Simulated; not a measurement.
Results of a calculation; reference values are marked as such.
No16+, 86 electrons, occupied as [Hg] 5f6. Code: a radial shooting solver on a logarithmic mesh with Libxc functionals. Model: Dirac Kohn-Sham, exchange-only PBE, spin-unpolarised, spherical densities, finite nucleus; open shells fill j = l - 1/2 first; Fermi nuclear charge, rms radius 5.9 fm (estimated from 0.836 A^(1/3) + 0.57 fm).

Unscreened Slater integrals over Kohn-Sham orbitals (eV). Large and small components are both included. Empty in this configuration: 5f7/2.

integral          value
F0(5f5/2,5f5/2)  30.441
F2(5f5/2,5f5/2)  15.807
F4(5f5/2,5f5/2)  10.652
F0(5f5/2,6s1/2)  25.827
G3(5f5/2,6s1/2)  6.5957
F0(5f5/2,5d5/2)  32.466
F2(5f5/2,5d5/2)  16.751
F4(5f5/2,5d5/2)  11.294
G1(5f5/2,5d5/2)  20.783
G3(5f5/2,5d5/2)  13.172
G5(5f5/2,5d5/2)  9.5341
F0(5f5/2,5d3/2)  32.899
F2(5f5/2,5d3/2)  16.807
G1(5f5/2,5d3/2)  20.755
G3(5f5/2,5d3/2)  13.108
F0(5f5/2,5f7/2)  30.223
F2(5f5/2,5f7/2)  15.701
F4(5f5/2,5f7/2)  10.580
G2(5f5/2,5f7/2)  15.665
G4(5f5/2,5f7/2)  10.560
G6(5f5/2,5f7/2)  7.8919
F0(6s1/2,6s1/2)  23.400
F0(6s1/2,5d5/2)  26.868
G2(6s1/2,5d5/2)  5.0191
F0(6s1/2,5d3/2)  27.074
G2(6s1/2,5d3/2)  4.4854
F0(6s1/2,5f7/2)  25.715
G3(6s1/2,5f7/2)  6.7822
F0(5d5/2,5d5/2)  35.043
F2(5d5/2,5d5/2)  18.594
F4(5d5/2,5d5/2)  12.776
F0(5d5/2,5d3/2)  35.608
F2(5d5/2,5d3/2)  18.848
G2(5d5/2,5d3/2)  18.758
G4(5d5/2,5d3/2)  12.894
F0(5d5/2,5f7/2)  32.193
F2(5d5/2,5f7/2)  16.561
F4(5d5/2,5f7/2)  11.148
G1(5d5/2,5f7/2)  20.523
G3(5d5/2,5f7/2)  12.993
G5(5d5/2,5f7/2)  9.4025
F0(5d3/2,5d3/2)  36.215
F2(5d3/2,5d3/2)  19.178
F0(5d3/2,5f7/2)  32.611
F2(5d3/2,5f7/2)  16.593
G3(5d3/2,5f7/2)  12.853
G5(5d3/2,5f7/2)  9.2953
F0(5f7/2,5f7/2)  30.011
F2(5f7/2,5f7/2)  15.604
F4(5f7/2,5f7/2)  10.519
F6(5f7/2,5f7/2)  7.8614

Run time: the run behind this needed 0.19 s of wall time on one thread (processor not recorded).
